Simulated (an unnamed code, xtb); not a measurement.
PBE against B3LYP (VWN5) for SbF5 (SMILES [F][Sb]([F])([F])([F])[F]), multiplicity 1. Each level is taken at its own relaxed geometries (xtb for GFN2-xTB; the unnamed code for the rest; where no basis is named, def2-TZVP with def2 ECPs; DFT functionals carry a dispersion term only where D3 is named).

The structure compared is the lowest at B3LYP (VWN5) among those that both levels reach and that pass the checks made (modes over 15 cm⁻¹, clear bonding, no singlet with degenerate open orbitals and, where defined, T1 under 0.022 for singlets or 0.03 for open shells and <S²> within 0.1 of the pure value). Its geometry at B3LYP (VWN5):

```xyz
6

Sb    -0.0001     0.0000     0.0000
F      1.2140    -1.1362     0.8635
F     -1.2146     1.1360    -0.8629
F      0.3087     1.3100     1.2897
F      1.0458    -0.0537    -1.5419
F     -1.3541    -1.2561     0.2517
```
Charge 0, spin multiplicity 1.

```
quantity                               GFN2-xTB    PBE  B3LYP (VWN5)  PBE − B3LYP (VWN5)
-------------------------------------  --------  -----  ------------  ------------------
mean F–Sb bond (Å)                        1.900  1.885         1.868              +0.018
highest mode (cm⁻¹)                         447    668           701                 -33
harmonic zero-point energy (kcal/mol)      4.20   6.64          6.97               -0.33
```

The ab initio and DFT runs are restricted. Only some starts were tried; other isomers or loose complexes may lie lower. Modes are matched by rank, not by symmetry. 

B3LYP (VWN5) is itself an approximate functional, so these are differences between two approximations. Differences are taken before rounding.
Bonds are judged by distance (1.2 times the sum of covalent radii, 1.32 for bridging hydrogen, 1.5 where pieces are held stiffly; atoms across a flat four-ring of two O, N, S or halogen bridges, and doubly bridged s-block atoms, are not joined).
